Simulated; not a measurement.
Species: Bh4+. Configuration: [Rn] 5f14 6d3. Calculated with a radial shooting solver on a logarithmic mesh with Libxc functionals: non-relativistic Kohn-Sham, LDA (Slater exchange, Perdew-Zunger correlation), spin-polarised, spherical densities, point nucleus; open shells are filled with parallel spins first (spin-orbit coupling, left out, can overturn this in heavy ions); relativity is left out, which matters for an element this heavy.

Radial electron density D(r) = 4 pi r^2 rho(r):

r (bohr),D(r) (e/bohr),spin D(r)
0.000471,2.237,-0.00000701
0.0006333,3.906,-0.0000122
0.0008582,6.838,-0.0000214
0.001154,11.60,-0.0000363
0.001551,19.27,-0.0000603
0.002103,31.46,-0.0000986
0.002827,48.72,-0.000153
0.0038,71.60,-0.000226
0.005151,98.89,-0.000317
0.006925,123.6,-0.000409
0.00931,138.2,-0.000488
0.01262,137.9,-0.000482
0.01696,131.2,0.0000503
0.02281,140.4,0.00312
0.03091,176.3,0.0155
0.04156,204.1,0.0481
0.05588,191.7,0.101
0.07573,181.7,0.124
0.1018,205.2,0.0473
0.1369,182.0,-0.0129
0.1855,148.6,0.150
0.2494,161.2,0.176
0.3353,101.8,-0.000573
0.4545,61.28,0.361
0.611,66.46,0.317
0.8215,39.19,-0.0266
1.113,19.58,1.16
1.497,10.96,2.30
2.012,3.908,1.66
2.727,0.7114,0.495
3.667,0.06457,0.0579
4.93,0.002043,0.00200

D(r) has 5 maxima, at r = 0.0107, 0.0436, 0.108, 0.240, 0.569 bohr, and minima at 0.0177, 0.0699, 0.183, 0.444 bohr, inside which lie 1.88, 11.36, 31.74, 61.88 electrons.

Time and hardware: the calculation behind this took 0.3 s of wall time on one thread (processor not recorded).
